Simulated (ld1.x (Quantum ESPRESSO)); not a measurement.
How hard is this Fr TM potential?

- Element: Fr (Z = 87)
- Generator: ld1.x (Quantum ESPRESSO) 7.5
- Type: norm-conserving Troullier–Martins (Kleinman–Bylander form)
- Functional: revPBE
- Relativity: scalar-relativistic
- Frozen core: [Xe] 4f14 5d10 6s2
- Valence charge: 7
- Reference configuration: 6p6 7s1 7p0
- Partial waves: 7s (bound): rc 4.00 bohr; 6d channel at 0.45 Ry: rc 3.30 bohr; 5f channel at -0.2 Ry: rc 3.70 bohr; 6p (bound): rc 2.00 bohr
- Local potential: the p channel
- Core correction: none

The pseudo-atom Hamiltonian at the reference potential is diagonalised in spherical Bessel functions j_l(qr) that vanish at 20 bohr, with q² up to the cutoff. All-electron valence levels (Ry): 7s -0.1541, 6p -0.8969, 7p -0.0447.

Problem. How do the lowest levels (Ry) of each channel move with the cutoff, and are there ghosts?

Solution.

```csv
cutoff (Ry),s #1,d #1,d #2,f #1,f #2,p #1,p #2,p #3,Σ f·Δε (mRy)
8,-0.1540,-0.0135,0.0601,0.0719,0.1897,-0.8456,-0.0412,0.0620,308.0
12,-0.1541,-0.0135,0.0601,0.0718,0.1891,-0.8755,-0.0425,0.0607,128.2
18,-0.1541,-0.0135,0.0601,0.0718,0.1890,-0.8943,-0.0434,0.0597,15.5
30,-0.1541,-0.0135,0.0601,0.0718,0.1890,-0.8958,-0.0435,0.0596,6.4
40,-0.1541,-0.0135,0.0601,0.0718,0.1890,-0.8967,-0.0436,0.0596,0.8
50,-0.1541,-0.0135,0.0601,0.0718,0.1890,-0.8968,-0.0436,0.0596,0.4
400,-0.1541,-0.0135,0.0601,0.0718,0.1890,-0.8969,-0.0436,0.0596,0.0
```

Result: no extra level below or beside the all-electron valence levels (s, d, f, p tested); 10 mRy is reached at 30 Ry and 1 mRy at 40 Ry.

1 of 4 tests not solved or not reliable.

The run behind this took 4.4 s on one thread (processor not recorded).
